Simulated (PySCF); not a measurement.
Gas-phase reaction: C₂F₅ + C₂HF₃ + 3 H = 2 CH₂FCF₃

Computed with PySCF and rigid-rotor harmonic-oscillator thermochemistry at 1 bar. † marks an energy on the PBE0/def2-TZVP geometry and frequencies; other levels use their own. CCSD(T) freezes the core. 6-31G* has spherical d functions here. Open shells (unrestricted): C₂F₅ (multiplicity 2), H (multiplicity 2); the rest are closed-shell singlets. B3LYP is the form with VWN-RPA correlation. C₂F₅: computed as isolated molecules; such fragments, hydroxides, amides, oligomers or adducts are transient or little studied in the gas. CCSD(T) isn't extrapolated to the basis-set limit. The harmonic model lacks anharmonicity and excited electronic states, which grow with temperature; levels with a mode under 35 cm⁻¹ are left out. Internal rotation in C₂F₅, CH₂FCF₃ is treated as a harmonic vibration of one conformer, which makes the entropy rough.

ΔH° and ΔS° at 298 K: B3LYP/6-31G* -1047 kJ, -346 J/K; B3LYP/def2-TZVP† -1041 kJ, -344 J/K; CCSD(T)/def2-SVP† -1041 kJ, -344 J/K; HF/def2-TZVP† -878 kJ, -344 J/K.

### Question
With the heat capacities included, give log10 K (1 bar) at 600, 800, 1200, 1400, 2500 K from B3LYP/6-31G*, B3LYP/def2-TZVP†, CCSD(T)/def2-SVP†, HF/def2-TZVP†.

### Answer
| T (K) | B3LYP/6-31G* | B3LYP/def2-TZVP† | CCSD(T)/def2-SVP† | HF/def2-TZVP† |
|---|---|---|---|---|
| 600 | 72.6 | 72.1 | 72.1 | 58.0 |
| 800 | 49.4 | 49.1 | 49.1 | 38.5 |
| 1200 | 26.1 | 26.0 | 26.0 | 18.9 |
| 1400 | 19.4 | 19.3 | 19.3 | 13.3 |
| 2500 | 1.7 | 1.8 | 1.8 | -1.6 |
